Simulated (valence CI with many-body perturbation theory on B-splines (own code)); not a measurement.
Values are calculated unless marked as measured or tabulated.
## Energy levels of No⁵²⁺

Level of theory: configuration interaction combined with many-body perturbation theory (CI+MBPT): four valence electrons over a frozen Dirac-Fock core [Kr] 4d10, a basis of 8 s, 8 p, 9 d, 9 f, 6 g, 3 h, 2 i functions for each j, with the one-electron correlation potential Σ1, the two-electron term Σ2, the three-electron term Σ3, Breit, model QED; selected CI, second order for the rest, scaled by the run's own slope (own B-spline code, finite nucleus).

The last digits are not significant, and no measured levels were compared; by estimate large intervals hold to a few tenths of a per cent, small ones and those within an open d or f shell to about a per cent. Core correlation moves these levels by up to 13000 cm⁻¹, and in measured spectra 5 to 20 % of such shifts remained as error; rates that hang on mixing are uncertain with them. Only levels of the ground parity were solved; by the run's estimate the other parity begins above the list, which can be wrong where configurations are misplaced.

Levels 1 to 45 of 62, with energies above the lowest level, (4f5/2^4) J=4. "Leading %" is the weight of the configuration and term that name the level; weights of strongly mixed levels are sums over their largest components and can fall short. In the jj column 3d3/2^4 stands for four electrons in 3d with j = 3/2.

```
No.  Configuration  Term   J  E (eV)  Leading %      g               Leading jj  Second component
  1            4f4    3H   4   0.000         39  0.777           4f5/2^4 (96 %)       38 % 4f4 5I
  2            4f4    3F   2   6.417         38  0.853           4f5/2^4 (98 %)       17 % 4f4 3D
  3            4f4    3P   0  20.275         59                  4f5/2^4 (97 %)       28 % 4f4 5D
  4            4f4    5I   5  21.801         68  0.942     4f5/2^3 4f7/2 (97 %)       26 % 4f4 3H
  5            4f4    5I   4  25.544         35  0.947     4f5/2^3 4f7/2 (94 %)       19 % 4f4 3G
  6            4f4    5F   1  27.064         59  0.263     4f5/2^3 4f7/2 (99 %)       35 % 4f4 3D
  7            4f4    3K   6  27.542         43  0.964     4f5/2^3 4f7/2 (93 %)       28 % 4f4 5I
  8            4f4    3L   7  28.553         37  0.980     4f5/2^3 4f7/2 (96 %)       34 % 4f4 3K
  9            4f4    3G   3  28.840         46  0.948     4f5/2^3 4f7/2 (99 %)       23 % 4f4 5F
 10            4f4    3M   8  29.218         34  0.993     4f5/2^3 4f7/2 (98 %)       26 % 4f4 1L
 11            4f4    5G   2  29.286         40  0.776     4f5/2^3 4f7/2 (99 %)       16 % 4f4 3D
 12            4f4    5G   3  30.129         38  1.064     4f5/2^3 4f7/2 (99 %)       32 % 4f4 3F
 13            4f4    3P   2  31.632         30  1.296     4f5/2^3 4f7/2 (96 %)       20 % 4f4 5S
 14            4f4    3I   5  34.116         24  1.046     4f5/2^3 4f7/2 (96 %)       24 % 4f4 3G
 15            4f4    3F   4  37.958         28  1.109     4f5/2^3 4f7/2 (95 %)       24 % 4f4 1G
 16            4f4    5D   1  40.873         60  1.492     4f5/2^3 4f7/2 (98 %)       40 % 4f4 3P
 17            4f4    5G   4  43.516         22  1.082     4f5/2^3 4f7/2 (85 %)       19 % 4f4 3G
 18            4f4    3H   6  44.116         31  1.047     4f5/2^3 4f7/2 (93 %)       23 % 4f4 1I
 19            4f4    3G   5  46.951         26  1.109     4f5/2^3 4f7/2 (80 %)       23 % 4f4 3H
 20            4f4    5I   6  47.255         58  1.010   4f5/2^2 4f7/2^2 (94 %)       28 % 4f4 3K
 21            4f4    5D   2  47.294         36  1.253     4f5/2^3 4f7/2 (82 %)       15 % 4f4 3F
 22            4f4    3F   3  47.303         26  1.141     4f5/2^3 4f7/2 (85 %)       23 % 4f4 5D
 23            4f4    5I   7  50.381         48  1.044   4f5/2^2 4f7/2^2 (93 %)       34 % 4f4 3L
 24            4f4    3M   8  51.840         39  1.057   4f5/2^2 4f7/2^2 (95 %)       31 % 4f4 3K
 25            4f4    3H   4  52.664         27  0.995   4f5/2^2 4f7/2^2 (97 %)       20 % 4f4 5F
 26            4f4    3G   5  53.096         18  1.071   4f5/2^2 4f7/2^2 (93 %)       18 % 4f4 5I
 27            4f4    5F   2  53.700         58  0.976   4f5/2^2 4f7/2^2 (98 %)       32 % 4f4 1D
 28            4f4    3G   3  54.118         44  0.957   4f5/2^2 4f7/2^2 (98 %)       27 % 4f4 5F
 29            4f4    3P   1  55.355         62  1.007   4f5/2^2 4f7/2^2 (98 %)       26 % 4f4 5F
 30            4f4    5S   2  55.790         40  1.309   4f5/2^2 4f7/2^2 (93 %)       22 % 4f4 1D
 31            4f4    3M   9  56.044         73  1.030  4f5/2^2 4f7/2^2 (100 %)       27 % 4f4 3L
 32            4f4    3L   8  56.583         60  1.008   4f5/2^2 4f7/2^2 (98 %)       34 % 4f4 1L
 33            4f4    3F   4  57.027         43  1.197   4f5/2^2 4f7/2^2 (96 %)       18 % 4f4 5F
 34            4f4    3P   0  57.821         90          4f5/2^2 4f7/2^2 (98 %)        9 % 4f4 5D
 35            4f4    3H   5  58.069         39  1.035   4f5/2^2 4f7/2^2 (94 %)       25 % 4f4 3I
 36            4f4    3I   6  58.270         48  1.029   4f5/2^2 4f7/2^2 (97 %)       31 % 4f4 3H
 37            4f4    3F   2  58.328         39  0.724   4f5/2^2 4f7/2^2 (98 %)       29 % 4f4 5G
 38            4f4    5G   4  59.415         30  1.060   4f5/2^2 4f7/2^2 (85 %)       19 % 4f4 1G
 39            4f4    3D   3  59.603         38  1.135   4f5/2^2 4f7/2^2 (92 %)       37 % 4f4 3F
 40            4f4    3I   7  59.639         38  1.036   4f5/2^2 4f7/2^2 (97 %)       32 % 4f4 1K
 41            4f4    1I   6  60.525         33  1.059   4f5/2^2 4f7/2^2 (92 %)       31 % 4f4 3H
 42            4f4    1N  10  61.930         55  1.037   4f5/2^2 4f7/2^2 (97 %)       45 % 4f4 3M
 43            4f4    3H   4  63.182         39  1.095   4f5/2^2 4f7/2^2 (98 %)       28 % 4f4 3F
 44            4f4    3K   6  64.071         40  1.072   4f5/2^2 4f7/2^2 (94 %)       31 % 4f4 5G
 45            4f4    3I   5  64.092         27  1.040   4f5/2^2 4f7/2^2 (87 %)       26 % 4f4 3H
```

Where two levels of one J and parity lie close, their mixing, g and order are uncertain.

The ionisation energy to 4f3 4I°_9/2 of the next ion comes out as 2931.6 eV (NIST: 2860 ± 150 eV (theoretical)). All 62 levels together are meant to be complete up to 79.564 eV.

Run time: the calculation behind this took 4.4 min of wall time on one thread of Intel Xeon at 2.3 GHz. The host was shared, so the time is rough.
